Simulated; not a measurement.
The multiplicity was assumed; other spin states weren't computed. def2 core potentials replace the inner electrons of Pt.

B3LYP has the VWN-RPA correlation part, as in Gaussian. 

[Pt(mnt)2] (charge 0, multiplicity 1)

These are B3LYP-D3(BJ)/def2-SVPD // r2SCAN-D4/def2-SVP run with values and carry that method's errors.

```json
{
  "HOMO": "-7.81 eV",
  "dipole_moment": "0.01 D",
  "LUMO": "-6.02 eV",
  "HOMO–LUMO gap": "1.79 eV",
  "total_energy": "-60825.23 eV"
}
```

Bonded distances (Å): Pt1–S5 2.290, Pt1–S7 2.290, Pt1–S13 2.290, Pt1–S15 2.290, N2–C3 1.167, C3–C4 1.421, C4–S5 1.712, C4–C6 1.407, C6–S7 1.712, C6–C8 1.421, C8–N9 1.167, N10–C11 1.167, C11–C12 1.421, C12–S13 1.712, C12–C14 1.407, C14–S15 1.712, C14–C16 1.421, C16–N17 1.167. Bond angles (°): S5–Pt1–S7 89.0, S5–Pt1–S13 179.9, S5–Pt1–S15 91.0, S7–Pt1–S13 91.0, S7–Pt1–S15 179.9, S13–Pt1–S15 89.0, N2–C3–C4 179.0, C3–C4–S5 117.0, C3–C4–C6 121.3, S5–C4–C6 121.8, Pt1–S5–C4 103.7, C4–C6–S7 121.8, C4–C6–C8 121.2, S7–C6–C8 117.0, Pt1–S7–C6 103.7, C6–C8–N9 179.0, N10–C11–C12 179.0, C11–C12–S13 117.0, C11–C12–C14 121.3, S13–C12–C14 121.8, Pt1–S13–C12 103.7, C12–C14–S15 121.8, C12–C14–C16 121.3, S15–C14–C16 117.0, Pt1–S15–C14 103.7, C14–C16–N17 179.0.
Charge 0, spin multiplicity 1.
